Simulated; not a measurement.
Input (PBE0/def2-QZVPP): A basis named .json is the Basis Set Exchange file of that set.

Input:
```yaml
crystal:
  periodic: [false, false, false]
  atoms:
    - {symbol: B, position_ang: [-0.00000000, -0.00000000, -1.23654853]}
    - {symbol: Cl, position_ang: [0.00000000, 0.00000000, 0.36369074]}
basis:
  gaussian:
    orbitals: def2-QZVPP.json
hamiltonian:
  xc: {name: PBE0}
total_charge: 1
magnetization: {spin_polarized: true, initial_magnetization: 1}
```

Output:

```
WARN dft: RAYON_NUM_THREADS=1 ignored (pool sized by the plan → 1); use --threads N
Functional definition: PBE0
integrals: 0.03 GiB planned
559 factors; their error is unknown
mean field: 0.41 GiB planned
mean field evaluation 1: about -13180.2149 eV, gradient 2.5e1 eV
mean field evaluation 2: about -13177.2020 eV, gradient 3.6e1 eV
mean field evaluation 4: about -13183.0953 eV, gradient 1.4e0 eV
mean field evaluation 8: about -13183.1188 eV, gradient 3.0e-2 eV
mean field -13183.11887414 eV, -484.4706827858 hartree, gradient 5.7e-5 eV, S^2 0.757918; 0 other end points of the search recorded, 0 dependent functions left out
reference -13183.11889947 eV, -484.4706837166 hartree; 11, 10 occupied and 116, 117 virtual orbitals, 559 factors
Total energy: -13183.11889947 eV, -484.4706837166 hartree
```
